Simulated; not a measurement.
Values are calculated unless marked as measured or tabulated.
All-electron atom: the caesium ion Cs3+ in [Kr] 4d10 5s2 5p4.

Level of theory: non-relativistic Kohn-Sham, exchange-only r2SCAN, spin-polarised, spherical densities, point nucleus; open shells are filled with parallel spins first (spin-orbit coupling, left out, can overturn this in heavy ions); meta-GGA in the generalised Kohn-Sham scheme; relativity is left out, which matters for an element this heavy (a radial shooting solver on a logarithmic mesh with Libxc functionals).

Energy parts (Ry):
part                   energy
total             -15103.0514
kinetic            15103.0514
electron-nucleus  -35699.5912
Hartree             5859.4778
exchange            -365.9893

Orbitals (lengths in bohr, moments of r in powers of bohr):
\begin{tabular}{lrrr}
orbital & occ. & eigenvalue (Ry) & <r^4> \\ \hline
1s up & 1 & -2522.453 & 2.638e-06 \\
1s down & 1 & -2522.441 & 2.638e-06 \\
2s up & 1 & -388.3680 & 0.0004632 \\
2s down & 1 & -388.3664 & 0.0004631 \\
2p up & 3 & -365.8060 & 0.0003005 \\
2p down & 3 & -365.7981 & 0.0003005 \\
3s up & 1 & -82.78388 & 0.01876 \\
3s down & 1 & -82.77795 & 0.01876 \\
3p up & 3 & -73.15907 & 0.01784 \\
3p down & 3 & -73.15033 & 0.01784 \\
3d up & 5 & -55.31895 & 0.01416 \\
3d down & 5 & -55.30983 & 0.01416 \\
4s up & 1 & -17.44760 & 0.5093 \\
4s down & 1 & -17.42830 & 0.5081 \\
4p up & 3 & -13.93280 & 0.6202 \\
4p down & 3 & -13.91279 & 0.6160 \\
4d up & 5 & -7.87094 & 1.069 \\
4d down & 5 & -7.84273 & 1.040 \\
5s up & 1 & -3.85015 & 17.07 \\
5s down & 1 & -3.64160 & 17.39 \\
5p up & 3 & -2.92432 & 25.96 \\
5p down & 1 & -2.71927 & 27.27 \\
\end{tabular}

The highest occupied level is 5p down at -36.998 eV. The spin density at the nucleus is -0.1897 e/bohr^3 (1s -0.3043, 2s 0.0908, 3s 0.1476, 4s 0.5178, 5s -0.6416). The electron density at the nucleus is 1.176e+05 e/bohr^3. Virial ratio -V/T = 2.00000. Summed over all electrons, <r^2> = 38.72 bohr^2, which gives a Langevin (diamagnetic) susceptibility term of -30.7 x 10^-6 cm^3/mol.

Run time: the run behind this took 0.19 s of wall time on one thread (processor not recorded).
